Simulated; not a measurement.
The numbers below are computed, except where a source is named.
Ru V, configuration [Kr] 4d3.75 5d0.25 (fractional occupations, a model configuration).

Level of theory: scalar-relativistic Kohn-Sham, TASK exchange with Perdew-Wang LDA correlation, spin-polarised, spherical densities, finite nucleus; open shells are filled with parallel spins first (spin-orbit coupling, left out, can overturn this in heavy ions); meta-GGA in the generalised Kohn-Sham scheme; Fermi nuclear charge, rms radius 4.4809 fm (a radial shooting solver on a logarithmic mesh with Libxc functionals).

Energy parts (eV):
part                       energy
total                 -123170.465
kinetic                127351.720
electron-nucleus      -294987.068
Hartree                 48032.877
exchange-correlation    -3567.994

Orbitals (lengths in bohr, moments of r in powers of bohr; r(max) is where P^2 peaks):
| orbital | occ. | eigenvalue (eV) | <r^2> | <1/r> | r(max) |
|---|---|---|---|---|---|
| 1s up | 1 | -22040.09 | 0.001513 | 45.84 | 0.02172 |
| 1s down | 1 | -22040.13 | 0.001513 | 45.84 | 0.02172 |
| 2s up | 1 | -3234.346 | 0.02508 | 10.37 | 0.1230 |
| 2s down | 1 | -3233.268 | 0.02508 | 10.37 | 0.1230 |
| 2p up | 3 | -2901.293 | 0.01974 | 10.05 | 0.09826 |
| 2p down | 3 | -2900.496 | 0.01973 | 10.05 | 0.09825 |
| 3s up | 1 | -621.2123 | 0.1858 | 3.604 | 0.3617 |
| 3s down | 1 | -620.7795 | 0.1858 | 3.602 | 0.3618 |
| 3p up | 3 | -511.0652 | 0.1888 | 3.431 | 0.3548 |
| 3p down | 3 | -510.5412 | 0.1887 | 3.429 | 0.3550 |
| 3d up | 5 | -333.3972 | 0.1765 | 3.198 | 0.3010 |
| 3d down | 5 | -332.4533 | 0.1762 | 3.198 | 0.3013 |
| 4s up | 1 | -134.3337 | 1.155 | 1.355 | 0.9149 |
| 4s down | 1 | -129.9805 | 1.140 | 1.368 | 0.9102 |
| 4p up | 3 | -102.6853 | 1.371 | 1.227 | 0.9774 |
| 4p down | 3 | -97.8861 | 1.348 | 1.241 | 0.9713 |
| 4d up | 3.75 | -55.6221 | 2.049 | 0.9836 | 1.138 |
| 5d up | 0.25 | -19.6065 | 16.19 | 0.3296 | 3.579 |

The highest occupied level is 5d up at -19.607 eV. Summed over all electrons, <r^2> = 25.62 bohr^2, which gives a Langevin (diamagnetic) susceptibility term of -20.3 x 10^-6 cm^3/mol.

Empty levels of this run are not shown, since the potential may be unsettled where no density lies.

Run time: the run behind this needed 0.33 s of wall time on one thread (processor not recorded).
